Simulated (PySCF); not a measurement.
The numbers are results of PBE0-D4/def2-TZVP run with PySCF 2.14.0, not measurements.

```python
import json, numpy as np
from pyscf import gto, dft
from fastk import lowrank_exchange
atoms = """
C     -0.677169    -1.077212    -0.635758
C     -1.058417     0.287437    -0.188330
C      0.321266     0.917720     0.012883
C      1.152556    -0.278508     0.450466
O      0.563623    -1.415910    -0.182206
H     -1.341519    -1.914488    -0.802824
H     -1.618488     0.275117     0.760779
H     -1.672602     0.821868    -0.916306
H      0.694748     1.311342    -0.935152
H      0.330067     1.722294     0.748971
H      2.200618    -0.223868     0.151531
H      1.105314    -0.425792     1.535946
"""
def scf(charge, spin, dm0=None):
    mol = gto.M(atom=atoms, basis='def2-tzvp', ecp={}, charge=charge, spin=spin, verbose=4, max_memory=5040)
    mf = dft.KS(mol, xc='pbe0').density_fit(auxbasis="def2-universal-jkfit")
    mf.disp = 'd4'
    mf.grids.level = 3
    mf.conv_tol = 1e-8
    mf.max_cycle = 60
    mf.kernel(dm0)
    if not mf.converged:
        mf = mf.newton().run(mf.mo_coeff, mf.mo_occ).undo_soscf()
    return mf
mf = scf(0, 1)
lowrank_exchange(mf)  # same exchange matrices as the stock routine, built faster for response steps
mo, _, stable, _ = mf.stability(return_status=True)
if not stable:
    mf.kernel(mf.make_rdm1(mo, mf.mo_occ))
e, occ = np.ravel(mf.mo_energy), np.ravel(mf.mo_occ)
ev = 27.211386245988
occupied, empty = np.sort(e[occ > 0]) * ev, np.sort(e[occ == 0]) * ev
print("highest occupied levels (eV):", np.round(occupied[-6:], 3))
print("lowest empty levels (eV):", np.round(empty[:6], 3))
res = dict(converged=bool(mf.converged), energy=mf.e_tot, dispersion=float(mf.get_dispersion()) if mf.do_disp() else 0.0, nlc=bool(mf.do_nlc()), nao=mf.mol.nao, cycles=mf.cycles,
           occupied=occupied[-8:].tolist(), empty=empty[:8].tolist(), dipole=mf.dip_moment().tolist(), s2=float(mf.spin_square()[0]),
           mulliken=mf.mulliken_pop(verbose=3)[1].tolist(), meta_lowdin=mf.mulliken_meta(verbose=3)[1].tolist())
res["spin_pop"] = mf.mulliken_spin_pop(verbose=3)[1].tolist()
json.dump(res, open("result.json", "w"))
```

Output (fastk is a local helper that only speeds up exchange builds; the second block of atomic charges is the meta-Löwdin one):

```
nuclear repulsion = 182.720593512113
number of shells = 83
number of NR pGTOs = 286
number of NR cGTOs = 197
basis = def2-tzvp
ecp = {}

******** <class 'pyscf.df.df_jk.DFUKS'> ********
method = DFUKS
initial guess = minao
damping factor = 0
level_shift factor = 0
DIIS = <class 'pyscf.scf.diis.CDIIS'>
diis_start_cycle = 1
diis_space = 8
diis_damp = 0
SCF conv_tol = 1e-08
SCF conv_tol_grad = None
SCF max_cycles = 60
direct_scf = False
number electrons alpha = 20  beta = 19
XC library pyscf.dft.libxc version 7.1.2
    S. Lehtola, C. Steigemann, M. J. T. Oliveira, and M. A. L. Marques,  SoftwareX 7, 1–5 (2018)
XC functionals = pbe0
    C. Adamo and V. Barone,  J. Chem. Phys. 110, 6158 (1999)
    M. Ernzerhof and G. E. Scuseria,  J. Chem. Phys. 110, 5029 (1999)
radial grids:
    Treutler-Ahlrichs [JCP 102, 346 (1995); DOI:10.1063/1.469408] (M4) radial grids

becke partition: Becke, JCP 88, 2547 (1988); DOI:10.1063/1.454033
grids dens level: 3
symmetrized grids: False
small_rho_cutoff = 0
tot grids = 139216
******** <class 'pyscf.df.df.DF'> ********
auxbasis = def2-universal-jkfit
Calc dispersion correction with DFTD4.
Parameters: xc=pbe0, atm=True
init E= -232.22398738664
  alpha nocc = 20  HOMO = -0.14445253273303  LUMO = 0.0131725778989065
  beta  nocc = 19  HOMO = -0.354549347766266  LUMO = -0.144452532733027

WARN: HOMO -0.14445253273303 >= LUMO -0.144452532733027

cycle= 1 E= -231.567186024356  delta_E= 0.657  |g|= 0.358  |ddm|= 1.79
  alpha nocc = 20  HOMO = -0.101283292991859  LUMO = 0.0553490513630912
  beta  nocc = 19  HOMO = -0.227147535633323  LUMO = 0.0310477699280689
  HOMO = -0.101283292992  LUMO = 0.0310477699281  gap/eV = 3.60091
cycle= 2 E= -231.515436679684  delta_E= 0.0517  |g|= 0.53  |ddm|= 0.774
  alpha nocc = 20  HOMO = -0.159143738968385  LUMO = 0.049231495113542
  beta  nocc = 19  HOMO = -0.309629908874463  LUMO = -0.00769047561210101
  HOMO = -0.159143738968  LUMO = -0.0076904756121  gap/eV = 4.12125
cycle= 3 E= -231.617673537423  delta_E= -0.102  |g|= 0.0676  |ddm|= 0.531
  alpha nocc = 20  HOMO = -0.169119246034199  LUMO = 0.046478562089483
  beta  nocc = 19  HOMO = -0.309440470783535  LUMO = -0.012193428933081
  HOMO = -0.169119246034  LUMO = -0.0121934289331  gap/eV = 4.27017
cycle= 4 E= -231.619154693547  delta_E= -0.00148  |g|= 0.029  |ddm|= 0.0641
  alpha nocc = 20  HOMO = -0.167348657625627  LUMO = 0.0479588215296047
  beta  nocc = 19  HOMO = -0.308048185089234  LUMO = -0.00716399452898386
  HOMO = -0.167348657626  LUMO = -0.00716399452898  gap/eV = 4.35885
cycle= 5 E= -231.619566985214  delta_E= -0.000412  |g|= 0.00695  |ddm|= 0.0249
  alpha nocc = 20  HOMO = -0.168233587555015  LUMO = 0.0478046480166547
  beta  nocc = 19  HOMO = -0.308086524846836  LUMO = -0.006426022380289
  HOMO = -0.168233587555  LUMO = -0.00642602238029  gap/eV = 4.40301
cycle= 6 E= -231.619593632718  delta_E= -2.66e-05  |g|= 0.00139  |ddm|= 0.00901
  alpha nocc = 20  HOMO = -0.168367165694299  LUMO = 0.0478716399245016
  beta  nocc = 19  HOMO = -0.307876597843428  LUMO = -0.00599007222830039
  HOMO = -0.168367165694  LUMO = -0.0059900722283  gap/eV = 4.41851
cycle= 7 E= -231.619595966923  delta_E= -2.33e-06  |g|= 0.000536  |ddm|= 0.00323
  alpha nocc = 20  HOMO = -0.168425899133297  LUMO = 0.0478526416142024
  beta  nocc = 19  HOMO = -0.307945281443768  LUMO = -0.00597038233890501
  HOMO = -0.168425899133  LUMO = -0.00597038233891  gap/eV = 4.42064
cycle= 8 E= -231.619596176089  delta_E= -2.09e-07  |g|= 0.000276  |ddm|= 0.000873
  alpha nocc = 20  HOMO = -0.168426926924283  LUMO = 0.0478645132637965
  beta  nocc = 19  HOMO = -0.30791995020223  LUMO = -0.00595852264279273
  HOMO = -0.168426926924  LUMO = -0.00595852264279  gap/eV = 4.42099
cycle= 9 E= -231.619596226066  delta_E= -5e-08  |g|= 8.33e-05  |ddm|= 0.00039
  alpha nocc = 20  HOMO = -0.168422709721074  LUMO = 0.0478621535343073
  beta  nocc = 19  HOMO = -0.307928863108895  LUMO = -0.00595627606524118
  HOMO = -0.168422709721  LUMO = -0.00595627606524  gap/eV = 4.42094
cycle= 10 E= -231.619596230458  delta_E= -4.39e-09  |g|= 2.72e-05  |ddm|= 0.000122
  alpha nocc = 20  HOMO = -0.168425457391336  LUMO = 0.0478630330189347
  beta  nocc = 19  HOMO = -0.307929042072505  LUMO = -0.00596013022128261
  HOMO = -0.168425457391  LUMO = -0.00596013022128  gap/eV = 4.42091
Extra cycle  E= -231.619596230665  delta_E= -2.06e-10  |g|= 2.43e-05  |ddm|= 6.49e-05
converged SCF energy = -231.619596230665  <S^2> = 0.7545553  2S+1 = 2.0045501
uhf_internal: lowest eigs of H = [0.32963665 0.39134845 0.41127464]
<class 'pyscf.df.df_jk.DFUKS'> wavefunction is stable in the internal stability analysis
highest occupied levels (eV): [-10.126  -9.503  -9.377  -8.961  -8.379  -4.583]
lowest empty levels (eV): [-0.162  1.24   1.302  2.08   2.139  2.324]
Calc dispersion correction with DFTD4.
Parameters: xc=pbe0, atm=True
Dipole moment(X, Y, Z, Debye): -0.19040,  1.56939,  0.80798
 ** Mulliken atomic charges   ( Nelec_alpha | Nelec_beta ) **
charge of  0C =     -0.10225  (     3.49351      2.60874 )
charge of  1C =     -0.17580  (     3.05773      3.11807 )
charge of  2C =     -0.21960  (     3.11208      3.10753 )
charge of  3C =     -0.03486  (     3.01251      3.02235 )
charge of  4O =     -0.22920  (     4.17967      4.04953 )
charge of  5H =      0.12172  (     0.42333      0.45495 )
charge of  6H =      0.09914  (     0.47928      0.42158 )
charge of  7H =      0.11434  (     0.45039      0.43528 )
charge of  8H =      0.10698  (     0.44613      0.44689 )
charge of  9H =      0.11577  (     0.44194      0.44229 )
charge of  10H =      0.11084  (     0.44542      0.44374 )
charge of  11H =      0.09293  (     0.45801      0.44906 )
 ** Mulliken pop alpha/beta on meta-lowdin orthogonal AOs **
 ** Mulliken atomic charges   ( Nelec_alpha | Nelec_beta ) **
charge of  0C =     -0.03270  (     3.43306      2.59965 )
charge of  1C =     -0.22700  (     3.09433      3.13266 )
charge of  2C =     -0.21971  (     3.11414      3.10557 )
charge of  3C =     -0.00576  (     2.99997      3.00580 )
charge of  4O =     -0.32629  (     4.23828      4.08800 )
charge of  5H =      0.12322  (     0.42922      0.44756 )
charge of  6H =      0.10438  (     0.47348      0.42214 )
charge of  7H =      0.12484  (     0.44441      0.43075 )
charge of  8H =      0.11448  (     0.44246      0.44307 )
charge of  9H =      0.11761  (     0.44074      0.44165 )
charge of  10H =      0.12102  (     0.43985      0.43913 )
charge of  11H =      0.10590  (     0.45007      0.44402 )
 ** Mulliken Spin Density (per atom)  **
spin density of  0 C =      0.88477
spin density of  1 C =     -0.06035
spin density of  2 C =      0.00455
spin density of  3 C =     -0.00983
spin density of  4 O =      0.13014
spin density of  5 H =     -0.03162
spin density of  6 H =      0.05770
spin density of  7 H =      0.01511
spin density of  8 H =     -0.00076
spin density of  9 H =     -0.00035
spin density of  10 H =      0.00168
spin density of  11 H =      0.00896
```

Cost: roughly 3 core-minutes.
